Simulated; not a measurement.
Results of a calculation; reference values are marked as such.
Correlation energies from several functionals, in hartree. Species: O4+ [He] 2s2; Cl2+ [Ne] 3s2 3p3. Code: a radial shooting solver on a logarithmic mesh with Libxc functionals. Model: non-relativistic Kohn-Sham, PBE, spin-polarised, spherical densities, point nucleus. Every spin shell is full or empty, so the densities are truly spherical. Functionals are evaluated on that one density, not self-consistently.

\begin{tabular}{lrr}
functional & O4+ & Cl2+ \\ \hline
PW92 & -0.30772 & -1.1953 \\
VWN5 & -0.30914 & -1.2015 \\
PBE & -0.10089 & -0.55402 \\
LYP & -0.12386 & -0.60591 \\
P86 & -0.12123 & -0.63123 \\
PW91 & -0.11696 & -0.61245 \\
AM05 & -0.27003 & -1.0837 \\
TPSS & -0.10277 & -0.56011 \\
SCAN & -0.10284 & -0.55292 \\
\end{tabular}

Of two timed runs behind this, the shorter needed 0.13 s of wall time and the longer 0.19 s, on one thread (processor not recorded).
